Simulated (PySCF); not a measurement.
## A series of related molecules

Computed with TDA B3LYP/aug-cc-pVDZ excited states, vertical, gas phase (PySCF 2.14.0). Geometry: GFN2-xTB.

Each molecule in one low-energy conformer.

Scalar relativity is left out, which matters for the atoms heavier than Zn.

**Question.** How does the vertical S1–T1 gap change along this series?
- C#Cc1ccco1 (H replaced by ethynyl)
- Brc1ccco1 (H replaced by Br)
- Cc1ccco1 (H replaced by CH3)
- CN(C)c1ccco1 (H replaced by N(CH3)2)

**Answer.** 
| molecule | S1 (eV) | S1 from | f(S1) | T1 (eV) | T1 from | S1 − T1 (eV) | S0–T1 spin-orbit coupling (cm⁻¹) | S1–T1 spin-orbit coupling (cm⁻¹) |
| --- | --- | --- | --- | --- | --- | --- | --- | --- |
| C#Cc1ccco1 | 5.20 | HOMO→LUMO+3 / HOMO→LUMO+1 | 0.002 | 3.28 | HOMO→LUMO | 1.92 | 0.03 | 2.46 |
| Brc1ccco1 | 4.98 | HOMO→LUMO | 0.000 | 3.88 | HOMO→LUMO+1 | 1.11 | 1.96 | 100.38 |
| Cc1ccco1 | 5.09 | HOMO→LUMO | 0.002 | 3.97 | HOMO→LUMO+1 | 1.13 | 0.04 | 1.16 |
| CN(C)c1ccco1 | 4.02 | HOMO→LUMO | 0.022 | 3.62 | HOMO→LUMO+3 / HOMO→LUMO | 0.40 | 1.52 | 0.17 |

The vertical S1–T1 gap is lowest for CN(C)c1ccco1 and highest for C#Cc1ccco1.

Timing: 4 timed runs behind this (inputs of 9 to 17 atoms) took 21 to 60 s of wall time each, on one thread of Arm Neoverse V1 or Arm Neoverse V2. The hosts were shared with other jobs.
